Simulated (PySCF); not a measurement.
C5H15GeN.
Numbering: `[CH3:1][NH:2][GeH2:3][C:4]([CH3:5])([CH3:6])[CH3:7]` (hydrogens: H8, H9, H10 on C1; H11 on N2; H12, H13 on Ge3; H14, H15, H16 on C5; H17, H18, H19 on C6; H20, H21, H22 on C7)

Cartesian coordinates in Å at the PBE0-D3(BJ)/def2-SVP level; atoms count from 1:
```
atom  x, y, z in Å
C1     3.190    1.115   -0.300
N2     1.782    0.887   -0.527
Ge3    0.879   -0.445    0.367
C4    -1.056   -0.110    0.142
C5    -1.833   -1.189    0.893
C6    -1.374    1.275    0.704
C7    -1.392   -0.164   -1.349
H8     3.394    1.144    0.783
H9     3.868    0.353   -0.736
H10    3.497    2.095   -0.702
H11    1.540    0.951   -1.511
H12    1.318   -0.322    1.843
H13    1.218   -1.877   -0.141
H14   -1.615   -2.198    0.506
H15   -2.921   -1.024    0.788
H16   -1.604   -1.184    1.971
H17   -2.440    1.520    0.549
H18   -0.766    2.052    0.217
H19   -1.175    1.328    1.787
H20   -2.473    0.003   -1.506
H21   -0.862    0.617   -1.919
H22   -1.143   -1.141   -1.794
```

Level: PBE0/pcSseg-1 in PySCF, non-relativistic, on one gas-phase PBE0-D3(BJ)/def2-SVP geometry that isn't relaxed in the solvent. The solvent is an IEF-PCM continuum (cavity from Bondi-type radii × 1.2). Only the electrostatic response of the medium enters. Spin–orbit coupling is left out although an atom past zinc is present.

| run | E − E(gas) (kJ/mol) | HOMO (eV) | HOMO–LUMO gap (eV) | dipole (D) |
| --- | --- | --- | --- | --- |
| gas | 0.00 | -6.40 | 7.48 | 0.68 |
| P | -11.04 | -6.41 | 7.62 | 0.96 |
| Q | -4.55 | -6.38 | 7.54 | 0.78 |

Problem. The runs were made in benzene and water. Which run belongs to which solvent?

Solution. P = water, Q = benzene. The dielectric constants are 2.271 (benzene), 78.36 (water), and the energy falls further as ε rises. In this model the ground state sees the solvent through ε alone.

Problem. How constant is the ratio of the lowering to (ε − 1)/(2ε + 1)?

Solution. 
| solvent | (ε − 1)/(2ε + 1) | E − E(gas) (kJ/mol) | ratio (kJ/mol) | polarisation term (kJ/mol) |
| --- | --- | --- | --- | --- |
| benzene | 0.229 | -4.55 | -19.9 | -4.72 |
| water | 0.490 | -11.04 | -22.5 | -12.18 |

The ratio changes by +13.3 % in size from benzene to water. The polarisation term is half the interaction of the solute with the induced surface charges.

Cost: 3 timed runs behind this (PBE0/pcSseg-1 NMR shielding; inputs of 22 atoms) needed 40 to 54 s of wall time each, on one thread of Arm Neoverse V1. The hosts were shared with other jobs.
